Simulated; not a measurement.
Reactions of C₂H₆FNSi (`N=CC(F)[SiH3]`).

Isolated molecules relaxed with PBE0-D4/def2-TZVP; ΔE leaves out vibrations. CCSD(T)/CBS is the MP2 limit (def2-TZVPP, def2-QZVPP) plus CCSD(T) − MP2 in def2-TZVPP, frozen cores. This one scheme is used for every species. For Ge outer-core shells are correlated without core-valence functions, which leaves a few kJ/mol of doubt a bond. Scalar relativity is left out up to krypton. One conformer a species, not always the lowest.

(1) Order these by ΔE at CCSD(T)/CBS, lowest first. (An estimate is asked.)
A. `N=CC(F)[SiH3]` → `N=CCF` + `[SiH2]`
B. `N=CC(F)[SiH3]` → `C[Si@@H]1N[C@H]1F`
C. `N=CC(F)[SiH3]` + `O[SiH2]N[SiH3]` → `[SiH3]N[SiH2]O[SiH3]` + `N=CCF`
D. `N=CC(F)[SiH3]` + HCl → `N=CC([SiH3])Cl` + H–F
E. `N=CC(F)[SiH3]` + `SS` → `FC([SiH3])SS` + `C=N`
F. `N=CC(F)[SiH3]` + `C[NH][GeH3]` → `C[N]([SiH3])[GeH3]` + `N=CCF`

Largest T1 diagnostic: 0.014, for `[SiH2]`.

Answers

(1) C (-31.2 kcal/mol), F (-19.7 kcal/mol), B (-12.6 kcal/mol), D (-9.9 kcal/mol), E (+1.4 kcal/mol), A (+50.1 kcal/mol).

Wall-clock times of runs on species here: PBE0-D4/def2-TZVP vibrational analysis (12 runs), 0.9 s to 9.5 min each. They ran on 2 to 4 threads of various AMD EPYC, Arm Neoverse and Intel Xeon processors (where recorded). Some shared hosts; development build.
